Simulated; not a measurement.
Stepwise reaction of `C[Se]B(Cl)Cl` with hydrogen, as a gas-phase model of exchange steps in deposition or etching. ΔE in kJ/mol; ΔG adds harmonic PBE0-D4 terms to CCSD(T)/CBS, at 1 bar.

Calculated with an electronic-structure code (gas phase, PBE0-D4/def2-TZVP geometries, no zero-point term in ΔE). CBS: MP2 limit from def2 TZ/QZ plus the TZ coupled-cluster correction, frozen cores. This one scheme is used for every species. DFT in def2-TZVPP. B3LYP here is the variant with VWN-RPA as its local correlation; programs differ in this. For Se outer-core shells are correlated without core-valence functions, which leaves a few kJ/mol of doubt a bond. Scalar relativity is left out up to krypton. Each species was taken in one conformer, which may not be the lowest.

| step | reaction | PBE-D4 | B3LYP-D4 | ωB97M-V | CCSD(T)/CBS | ΔG(400 K) |
| --- | --- | --- | --- | --- | --- | --- |
| 1 | `C[Se]B(Cl)Cl` + H₂ → `C[Se]BCl` + HCl | 64.5 | 59.2 | 59.2 | 58.1 | 53.7 |
| 2 | `C[Se]BCl` + H₂ → `B[Se]C` + HCl | 66.8 | 60.9 | 60.7 | 59.9 | 58.2 |

Question: By hand: ΔE of the 2 steps together at CCSD(T)/CBS.

Answer: (58.1) + (59.9) = 118.0 kJ/mol, or 59.0 kJ/mol a step.

In ΔE the steps differ by no more than 1.8 kJ/mol. All are uphill at CCSD(T)/CBS. ΔG lies between 53.7 and 58.2 kJ/mol a step. PBE-D4 differs from CCSD(T)/CBS by 6.4 to 6.9 kJ/mol a step. Isolated molecules leave out the surface, adducts and barriers. Largest T1 diagnostic: 0.013.

Wall-clock times of runs on species here (2 to 8 atoms): PBE-D4/def2-TZVPP single point (5 runs), 0.1 to 3 s each; B3LYP-D4/def2-TZVPP single point (5 runs), 0.1 to 4.5 s each; wB97M-V/def2-TZVPP single point (5 runs), 0.15 to 13 s each; PBE0-D4/def2-TZVP vibrational analysis (5 runs), 0.15 s to 3.3 min each. They ran on 2 to 4 threads of Arm Neoverse V1 or Arm Neoverse V2 (where recorded). Some hosts were shared, and the program was a development build.
